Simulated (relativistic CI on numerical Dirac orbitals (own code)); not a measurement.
# Energy levels of Lr55+

Method of calculation: Dirac-Coulomb-Breit CI, KLI orbitals optimised for each configuration, model QED (radiative potential, 1s self-energy scaled to tabulated hydrogen-like ionisation energies), unscaled Slater integrals (own radial code, finite nucleus).

Configuration list (outside the closed core [Ar] 3d10): 4s2 4p6 4d10 4f2, 4s2 4p6 4d9 4f3, 4s2 4p5 4d10 4f3, 4s2 4p6 4d10 4f 5s, 4s2 4p6 4d10 4f 5p, 4s 4p6 4d10 4f3, 4s2 4p6 4d10 5s2, 4s2 4p6 4d9 4f2 5s, 4s2 4p6 4d10 5s 5p, 4s2 4p6 4d10 4f 5d, 4s2 4p6 4d9 4f 5s2, 4s2 4p6 4d9 4f2 5p, 4s2 4p6 4d10 5p2, 4s2 4p6 4d10 5s 5d, 4s2 4p6 4d10 4f 5f, 4p6 4d10 4f4. Levels of other configurations are missing.

```
No.    Configuration  Term   J  E (10³ cm⁻¹)   %  Landé g  Lifetime (s)
 41     4d9 4f3(2K°)   3H°   4        3066.8  27    1.017      1.45e-10
 42     4d9 4f3(2K°)   3M°   9        3069.6  33    1.054              
 43     4d9 4f3(4F°)   5G°   5        3070.1  30    1.133      2.48e-10
 44     4d9 4f3(2G°)   3H°   6        3072.2  31    1.047      6.08e-10
 45     4d9 4f3(4F°)   3F°   2        3076.0  27    1.206      1.89e-10
 46     4d9 4f3(2K°)   3H°   5        3082.0  25    1.045      3.12e-10
 47     4d9 4f3(4S°)   5D°   4        3082.6  25    1.224      2.87e-10
 48     4d9 4f3(4I°)   3L°   7        3084.1  32    1.034      1.20e-09
 49     4d9 4f3(2K°)   3M°  10        3084.1  40    1.054      3.87e-02
 50     4d9 4f3(2H°)   3F°   2        3090.0  31    0.791      4.67e-10
 51     4d9 4f3(2K°)   3I°   6        3090.8  28    1.046      1.03e-09
 52     4d9 4f3(2G°)   3I°   7        3092.5  40    1.107      1.21e-10
 53     4d9 4f3(4G°)   5D°   1        3094.1  33    1.033      6.72e-11
 54     4d9 4f3(4D°)   3P°   0        3098.1  47               9.90e-10
 55     4d9 4f3(2K°)   1I°   6        3101.0  24    1.049      6.63e-10
 56     4d9 4f3(2K°)   3L°   8        3102.1  34    1.073      5.59e-05
 57     4d9 4f3(4F°)   3H°   4        3105.2  29    1.055      2.08e-10
 58     4d9 4f3(4F°)   3G°   3        3110.8  23    1.068      1.55e-10
 59     4d9 4f3(4S°)   3D°   2        3117.7  30    1.179      8.51e-10
 60     4d9 4f3(4F°)   5H°   6        3120.6  24    1.065      4.97e-09
 61     4d9 4f3(4F°)   3H°   5        3129.1  28    1.012      1.67e-10
 62     4d9 4f3(4F°)   3F°   2        3133.4  40    0.829      8.40e-11
 63     4d9 4f3(2K°)   1L°   8        3137.6  31    1.041      1.64e-04
 64     4d9 4f3(2G°)   3D°   1        3143.0  49    1.029      8.05e-11
 65     4d9 4f3(2I°)   3G°   3        3148.3  38    0.992      1.50e-10
 66     4d9 4f3(2D°)   3S°   1        3149.5  27    1.531      4.43e-11
 67     4d9 4f3(2I°)   3H°   4        3152.2  27    1.027      1.30e-10
 68     4d9 4f3(4G°)   5I°   6        3153.5  38    1.065      1.25e-08
 69     4d9 4f3(4G°)   5D°   0        3157.4  57               5.84e-10
 70  4s2 4p6 4d9 4f3   5F°   4        3162.8  18    1.119      3.38e-10
 71     4d9 4f3(2D°)   3G°   5        3169.5  29    1.075      8.84e-10
 72     4d9 4f3(2K°)   3L°   9        3175.0  38    1.054      2.49e-04
 73     4d9 4f3(4I°)   3K°   7        3178.4  28    1.028      4.30e-09
 74     4d9 4f3(2F°)   3H°   6        3181.9  28    1.095      1.30e-09
 75     4d9 4f3(2D°)   3D°   3        3186.4  21    1.189      7.08e-11
 76     4d9 4f3(2K°)   3I°   7        3187.3  30    1.071      1.60e-09
 77     4d9 4f3(2I°)   3I°   5        3190.7  26    1.048      3.36e-10
 78     4d9 4f3(4F°)   5P°   1        3190.9  28    1.088      2.50e-10
 79     4d9 4f3(2G°)   3F°   2        3192.5  24    1.136      3.95e-10
 80     4d9 4f3(2D°)   3G°   4        3194.9  27    1.022      4.21e-11
 81     4d9 4f3(4D°)   5D°   2        3201.5  28    1.274      2.30e-10
 82     4d9 4f3(4G°)   3G°   3        3202.0  22    1.106      1.44e-10
 83     4d9 4f3(2K°)   3K°   8        3208.0  36    1.059      1.05e-04
 84     4d9 4f3(2D°)   3G°   5        3214.7  22    1.104      2.24e-10
 85     4d9 4f3(4D°)   3D°   1        3220.0  33    0.968      9.52e-11
 86     4d9 4f3(4D°)   3F°   3        3224.4  24    1.129      3.15e-11
 87     4d9 4f3(2D°)   3F°   4        3224.5  20    1.120      1.04e-10
 88     4d9 4f3(4D°)   3F°   2        3235.5  30    0.977      2.61e-11
 89     4d9 4f3(2H°)   3H°   6        3236.0  24    1.072      9.60e-10
 90     4d9 4f3(2L°)   3I°   6        3246.4  28    1.105      4.07e-09
 91     4d9 4f3(2H°)   3G°   4        3247.0  26    1.076      2.21e-10
 92     4d9 4f3(2H°)   3I°   7        3247.1  33    1.064      1.56e-08
 93     4d9 4f3(2H°)   3H°   5        3247.5  34    1.046      3.75e-11
 94     4d9 4f3(4I°)   5L°   9        3250.3  53    1.094      2.80e-06
 95     4d9 4f3(2H°)   3F°   3        3252.5  28    1.092      1.36e-10
 96     4d9 4f3(2D°)   3F°   4        3256.2  25    1.209      2.50e-10
 97     4d9 4f3(4G°)   5H°   7        3268.2  37    1.158      6.09e-11
 98     4d9 4f3(2K°)   3H°   4        3270.2  36    0.882      1.05e-12
 99     4d9 4f3(4I°)   3G°   4        3272.5  41    1.011      4.44e-12
100     4d9 4f3(4I°)   5K°   8        3275.2  34    1.110      3.00e-06
101     4d9 4f3(4D°)   3G°   3        3277.2  26    0.880      1.04e-12
102     4d9 4f3(4I°)   5L°  10        3278.6  48    1.102      5.81e-06
103     4d9 4f3(4F°)   5F°   5        3285.4  25    1.107      8.77e-11
104     4d9 4f3(4D°)   5G°   6        3291.5  32    1.144      1.30e-10
105     4d9 4f3(2H°)   3F°   2        3295.1  26    1.230      6.22e-11
106     4d9 4f3(2G°)   3D°   1        3295.8  37    0.811      1.12e-12
107     4d9 4f3(2H°)   3G°   5        3298.9  24    1.110      3.58e-11
108     4d9 4f3(2F°)   3H°   6        3302.3  38    1.142      7.58e-11
109     4d9 4f3(4I°)   3K°   7        3304.0  34    1.079      5.57e-10
110     4d9 4f3(2H°)   3G°   3        3308.3  24    1.154      1.45e-11
```

Energies count from the lowest computed level; ° marks odd parity; lifetimes are radiative, by E1, M1, E2, M2 decay to levels of this space only. Percentages are summed over parent terms; the parents shown are those of the largest component, closed shells are left out there.

The mean weight of the leading LS term, summed over parents, in these 70 levels is 31 %, and that of the leading jj configuration (from the same eigenvectors) 91 %, so jj coupling describes them better and the LS labels are nominal.

At this charge energies of transitions that change n are usually good to better than 1 %, and those within a shell (Δn = 0) to a few per cent.

LS names give the leading component of a level, which can be under half, so a name can repeat, a term be missing and a line seem to break the LS rules.

The run behind this took 1.7 s (wall time) on one thread (processor not recorded).
